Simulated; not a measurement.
Reactions of `CC(O)[O][AlH2]`.

Program: an electronic-structure code. Geometries: PBE0-D4/def2-TZVP. ΔE: electronic, gas phase. CCSD(T)/CBS is the MP2 limit (def2-TZVPP, def2-QZVPP) plus CCSD(T) − MP2 in def2-TZVPP, frozen cores. This one scheme is used for every species. Functionals use def2-TZVPP. For Ge outer-core shells are correlated without core-valence functions, which leaves a few kJ/mol of doubt a bond. Scalar relativity is left out up to krypton. One conformer a species, not always the lowest. Close contacts that the SMILES don't draw, and that count in the energies: S···Al 2.50 Å in `[AlH2][O]CS[SiH3]`.

```csv
reaction,PBE-D4 (kJ/mol),CCSD/CBS(def2) (kJ/mol),HF/CBS(def2) (kJ/mol),CCSD(T)/CBS(def2) (kJ/mol)
`CC(O)[O][AlH2]` + `N[SiH2][GeH3]` → `[AlH2][NH][SiH2][GeH3]` + `CC(O)O`,22,25,30,24
`CC(O)[O][AlH2]` + `[CH2]1[NH][AlH]1` → `[AlH2][N]1[CH2][AlH]1` + `CC(O)O`,25,28,29,26
`CC(O)[O][AlH2]` → `C[O][Al]([CH3])[OH]`,-202,-215,-206,-213
`CC(O)[O][AlH2]` + `OCS[SiH3]` → `[AlH2][O]CS[SiH3]` + `CC(O)O`,-32,-22,-8,-26
`CC(O)[O][AlH2]` + H₂ → `CC[O][AlH2]` + H₂O,-51,-64,-69,-60
`CC(O)[O][AlH2]` + `[AlH2][SH]` → `[AlH2][S][AlH2]` + `CC(O)O`,6,11,16,10
```

Largest T1 diagnostic: 0.015, for `[CH2]1[NH][AlH]1`.

Wall times of runs on species here (2 to 12 atoms): CCSD(T)/def2-QZVPP single point (3 runs), 0.15 to 59 s each on 2 threads; PBE0-D4/def2-TZVP vibrational analysis (13 runs), 0.15 s to 3.6 min each on 2 to 4 threads. They ran on various AMD EPYC and Arm Neoverse processors (where recorded). Some hosts were shared with other jobs. The program was a development build.
